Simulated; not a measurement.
All-electron atom: neutral polonium in [Hg] 6p4.

All-electron calculation, scalar-relativistic Kohn-Sham, SCAN, spin-polarised, spherical densities, finite nucleus; open shells are filled with parallel spins first (spin-orbit coupling, left out, can overturn this in heavy ions); meta-GGA in the generalised Kohn-Sham scheme; Fermi nuclear charge, rms radius 5.5628 fm. Program: a radial shooting solver on a logarithmic mesh with Libxc functionals.

Energy parts (eV):
total: -603790.20
kinetic: 686826.41
electron-nucleus: -1510637.68
Hartree: 231024.34
exchange-correlation: -11003.27

Orbitals (lengths in bohr, moments of r in powers of bohr):
orbital,occ.,eigenvalue (eV),<r^2>,<r^4>
1s up,1,-93319.16,0.0003356,3.138e-07
1s down,1,-93319.13,0.0003356,3.138e-07
2s up,1,-16874.26,0.005071,0.00004476
2s down,1,-16874.24,0.005071,0.00004476
2p up,3,-14393.97,0.004358,0.00003779
2p down,3,-14393.95,0.004358,0.00003779
3s up,1,-4109.358,0.03253,0.001595
3s down,1,-4109.337,0.03253,0.001595
3p up,3,-3399.562,0.03393,0.001804
3p down,3,-3399.538,0.03393,0.001804
3d up,5,-2695.017,0.02818,0.001391
3d down,5,-2694.989,0.02818,0.001391
4s up,1,-962.7413,0.1543,0.03420
4s down,1,-962.7134,0.1543,0.03420
4p up,3,-729.2104,0.1772,0.04613
4p down,3,-729.1850,0.1772,0.04613
4d up,5,-464.3573,0.1978,0.06126
4d down,5,-464.3211,0.1978,0.06125
4f up,7,-174.7872,0.2192,0.09171
4f down,7,-174.7315,0.2191,0.09169
5s up,1,-174.7173,0.7358,0.7732
5s down,1,-174.6976,0.7368,0.7749
5p up,3,-108.3866,0.9549,1.344
5p down,3,-108.4108,0.9546,1.341
5d up,5,-33.8536,1.603,4.315
5d down,5,-33.7004,1.584,4.151
6s up,1,-17.9712,4.925,37.39
6s down,1,-16.6753,4.745,34.83
6p up,3,-6.4811,8.786,127.0
6p down,1,-5.0052,9.261,148.2

The highest occupied level is 6p down at -5.005 eV. The density falls to 0.001 e/bohr^3 at r = 4.70 bohr. The spin density at the nucleus is -15.10 e/bohr^3 (1s -0.40, 2s 0.15, 3s 0.80, 4s 1.26, 5s 4.92, 6s -21.83). Spin moment in Bohr magnetons: 2.

Run on one thread of a shared host, so times are rough (Arm Neoverse V2): 0.37 s of CPU time, 0.37 s wall, 19 iterations on 2440 mesh points.
